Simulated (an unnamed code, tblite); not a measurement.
# Redistribution: CBrF3 + C3H6O → C2H3F3 + C2H3BrO

Gas-phase species: CBrF3 (bromofluoroform) `FC(F)(F)Br`, singlet; C3H6O (acetone) `CC(C)=O`, singlet; C2H3F3 `CC(F)(F)F`, singlet; C2H3BrO (acetyl bromide) `CC(=O)Br`, singlet. The partners trade Br for CH3; both sit on C, so the bond types are kept.

Shapes, held fixed at every level: PBE0-D4/def2-TZVP. Programs: unnamed code, tblite 0.8.0. The zero-point and thermal change to 298 K, harmonic and unscaled (PBE0-D4/def2-TZVP), is +2.3 kJ/mol.

**The experiment to reproduce.** Tabulated heats of formation (Active Thermochemical Tables, CRC Handbook of Chemistry and Physics): CBrF3 -652.2 (ATcT); C3H6O -216.1 (ATcT); C2H3F3 -744.6 (CRC); C2H3BrO -190.4 (CRC) kJ/mol, which give ΔH(298 K) = -66.8 kJ/mol.

| level | kind | ΔH (kJ/mol) | computed − measured |
| --- | --- | --- | --- |
| GFN1-xTB | semi-empirical | -38.5 | +28.2 |
| HF/def2-TZVPP | Hartree–Fock | -72.6 | -5.8 |
| SPW92/def2-TZVPP | LDA | -74.8 | -8.0 |
| B3LYP-D4/def2-TZVPP | global hybrid | -76.2 | -9.4 |
| BHLYP-D4/def2-TZVPP | global hybrid | -74.1 | -7.4 |
| MP2/def2-SVP | perturbation theory | -82.7 | -16.0 |
| CCSD(T)/def2-SVP | coupled cluster or CI | -77.6 | -10.9 |
| CCSD(T)/def2-TZVPP | coupled cluster or CI | -75.1 | -8.3 |

Nearest: HF/def2-TZVPP (-5.8); farthest: GFN1-xTB (+28.2). 5 of 8 levels lie within 10 kJ/mol. The heats of C2H3F3 (1,1,1-trifluoroethane), C2H3BrO (acetyl bromide) come from older tables and can be uncertain by 10 kJ/mol or more. Relativity is left out for Br. Outer-core shells of Br are correlated, in sets that cover them unevenly.

Run times: 37 timed runs behind this, on 1 to 4 threads of various Arm Neoverse and Intel Xeon processors (where recorded). Of these: PBE0-D4/def2-TZVP vibrational analysis in the unnamed code (4 runs, 5 to 10 atoms), 26 s to 2.3 min each on 2 to 4 threads. The times give a sense of scale. Some hosts were shared with other jobs. The unnamed code was a development build.
